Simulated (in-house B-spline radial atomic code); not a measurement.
Inner levels of roentgenium as electrons are removed. A shift is the extra binding of the orbital against the neutral atom ([Rn] 5f14 6d10 7s1). The density at the nucleus is averaged over the nuclear charge. Computed with a radial B-spline atomic code at the basis-set limit: Dirac-Hartree-Fock, average of the configuration, finite nuclei.

For ions that NIST doesn't list, the configuration is carried over from the isoelectronic series.

```tsv
ion	configuration	shift of 1s1/2 (eV)	radius of 1s1/2 (bohr)	Σ<r²> (bohr²)	change of density at nucleus (bohr⁻³)
Rg94+	[Ne] 3s2 3p5	9804.42	0.0099905	0.11057	-326116
Rg95+	[Ne] 3s2 3p4	10157.9	0.0099891	0.096203	-352249
Rg96+	[Ne] 3s2 3p3	10513.9	0.0099878	0.082033	-378816
Rg97+	[Ne] 3s2 3p2	10872.3	0.0099864	0.068052	-405823
Rg98+	[Ne] 3s2 3p1	11233.3	0.009985	0.054258	-433276
Rg99+	[Ne] 3s2	11596.7	0.0099836	0.040649	-461182
Rg100+	[Ne] 3s1	11968.9	0.0099828	0.028475	-1.03742e+06
Rg101+	[He] 2s2 2p6	12343.3	0.0099818	0.016438	-1.62131e+06
Rg102+	[He] 2s2 2p5	13201.9	0.0099761	0.014293	-1.71992e+06
Rg103+	[He] 2s2 2p4	14067.2	0.0099704	0.01219	-1.82049e+06
Rg104+	[He] 2s2 2p3	14939.2	0.0099645	0.010126	-1.92307e+06
Rg105+	[He] 2s2 2p2	15817.9	0.0099586	0.008103	-2.02769e+06
Rg106+	[He] 2s2 2p1	16703.2	0.0099526	0.0061183	-2.1344e+06
Rg107+	[He] 2s2	17595.3	0.0099465	0.0041715	-2.24324e+06
Rg108+	[He] 2s1	18473	0.0099457	0.0022161	-4.42572e+06
Rg109+	1s2	19356.3	0.00994	0.00028758	-6.64095e+06
Rg110+	1s1	22044	0.0098872	0.00014226	-1.64928e+07
```

Timing: 18 timed runs behind this took 0.08 to 2.2 s of wall time each (median 0.39 s), on one thread (processor not recorded).
